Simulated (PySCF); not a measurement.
Configurations of AcO

Unrestricted PBE0; basis Ac ANO-RCC-VDZP, O ANO-RCC-VDZP; spin-free X2C with a Gaussian nucleus; PySCF 2.14. The search starts from ions with several 5f fillings and holds each by maximum overlap.

The lowest solution has 2Ms+1 = 2, about 0.2 5f electrons, near 1.96 Å.

Solutions at the starting distance of 2.111 Å, counted from the lowest; the search is not exhaustive:

| 2Ms+1 | 5f population | E (eV) | ⟨S²⟩ | ⟨Lz²⟩ | μ (D) |
| --- | --- | --- | --- | --- | --- |
| 2 | 0.18 | 0.00 | 0.75 | 0.0 | -6.70 |
| 2 | 0.18 | 1.32 | 0.75 | 4.0 | -8.38 |
| 2 | 0.22 | 1.85 | 0.76 | 1.0 | -5.42 |
| 4 | 0.14 | 2.84 | 3.75 | 4.0 | -3.51 |
| 4 | 0.17 | 3.40 | 3.75 | 1.0 | -0.42 |

Partly filled real f orbitals mix terms, so no term symbols are given. A positive dipole means Ac(−)O(+).

These are scalar-relativistic numbers at best; spin–orbit coupling would shift them, the dissociation energy most. Counting both spins, an empty level lies below a filled one in some of these solutions, because spin and occupation are held. The state is the lowest single determinant that the PBE0 search found; with open d or f shells the true ground state can be another one.

Timing: a run of the PySCF calculation behind this (2 atoms in its input) took 5.1 min on 2 threads of Arm Neoverse V2. The host was shared with other jobs.
